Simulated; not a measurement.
Start from `COC1(O)BC1` and change one atom or group to get `OC1BC1`.

PBE0-D4/def2-TZVP geometries, multiplicity 1. Each molecule was computed in one conformer, which needn't be the lowest.

| property | `COC1(O)BC1` |
| --- | --- |
| LUMO energy (ωB97M-V/def2-TZVPP) / eV | 0.40 |
| size of the dipole moment (ωB97M-V/def2-TZVPP) / D | 0.42 |
| HOMO–LUMO gap (PBE/def2-TZVPP) / eV | 2.96 |
| HOMO energy (PBE/def2-TZVPP) / eV | -5.58 |
| size of the dipole moment (B3LYP/def2-TZVPP) / D | 0.43 |
| LUMO energy (B3LYP/def2-TZVPP) / eV | -1.83 |

Question: What does the change do to each property? (An estimate is asked.)

Answer: The calculation gave: 
```
                                          property  `OC1BC1`  shift
             LUMO energy (ωB97M-V/def2-TZVPP) / eV      0.48   0.08
size of the dipole moment (ωB97M-V/def2-TZVPP) / D      1.77   1.35
               HOMO–LUMO gap (PBE/def2-TZVPP) / eV      3.43   0.47
                 HOMO energy (PBE/def2-TZVPP) / eV     -6.00  -0.42
  size of the dipole moment (B3LYP/def2-TZVPP) / D      1.77   1.34
               LUMO energy (B3LYP/def2-TZVPP) / eV     -1.76   0.07
```

With PBE0 the HOMO falls by 0.50 eV and the LUMO rises by 0.08 eV, so the gap widens by about 0.58 eV. PBE moves the HOMO by -0.42 eV and ωB97M-V by -0.52 eV. Dipoles are sizes alone; their direction can turn.

B3LYP here is the variant with VWN-RPA as its local correlation; programs differ in this.

Positive LUMOs are unbound, so they and the gaps depend on the basis.

Wall-clock times of runs on species here (9 to 13 atoms): PBE0-D4/def2-TZVPP single point (2 runs), 2.7 to 3.5 s each on 2 to 4 threads; B97M-V/def2-TZVPP single point, 9 s on 2 threads; PBE0-D4/def2-TZVP relaxation (2 runs), 24 to 56 s each on 2 to 4 threads; PBE0-D4/def2-TZVP vibrational analysis, 1.7 min on 2 threads. The processor was Arm Neoverse V1. The hosts were shared, so the times are rough. The program was a development build.
